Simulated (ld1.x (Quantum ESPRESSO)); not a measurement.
**Transferability test, TM semilocal potential for chromium (Cr)**

```
Element                 : Cr (Z = 24)
Generator               : ld1.x (Quantum ESPRESSO) 7.5
Type                    : norm-conserving Troullier–Martins (semilocal form)
Functional              : PBE
Relativity              : scalar-relativistic
Frozen core             : [Ne]
Valence charge          : 14
Reference configuration : 3s2 3p6 3d5 4s1 4p0
Partial waves           : 3s (bound): rc 1.14 bohr; 3d (bound): rc 2.10 bohr; 3p (bound): rc 1.35 bohr
Local potential         : the p channel
Core correction         : a·sin(br)/r model core inside 0.70 bohr
```

Occupied shells without a wave of their own: 4s. They enter only through the test configuration that unscreens the potential, and ld1.x also counts them in the model core charge.

Energies are relative to the spin-unpolarised reference configuration 3s2 3p6 3d5 4s1 4p0; without spin polarisation the order of configurations can differ from experiment.

ld1.x takes every shell without a wave as core, so the model core holds the 4s electrons as well and exchange and correlation see them twice. This cancels in the reference configuration, but the file is broken for other ones, and its errors say nothing about a proper core correction.

```
valence configuration  charge  ΔE all-electron (eV)  error AE − PS (meV)
  3s2 3p6 3d5 4s0 4p0      +1                 6.901                 -300
  3s2 3p6 3d4 4s0 4p0      +2                22.953                 -644
  3s2 3p6 3d3 4s0 4p0      +3                53.702                 -876
  3s1 3p6 3d5 4s1 4p0      +1                80.250                 -479
3s2 3p6 3d5 4s0.5 4p0    +0.5                 2.707                 -108
  3s2 3p6 3d4 4s1 4p0      +1                 7.987                  -57
  3s2 3p5 3d5 4s1 4p0      +1                51.513                 -370
```

Levels in the configuration 3s2 3p6 3d3 4s0 4p0:

| level | all-electron (eV) | pseudo (eV) |
| --- | --- | --- |
| 3s | -112.713 | -113.086 |
| 3p | -83.742 | -84.141 |
| 3d | -39.121 | -39.114 |

Time and hardware: the run behind this took 1.2 s on one thread (processor not recorded).
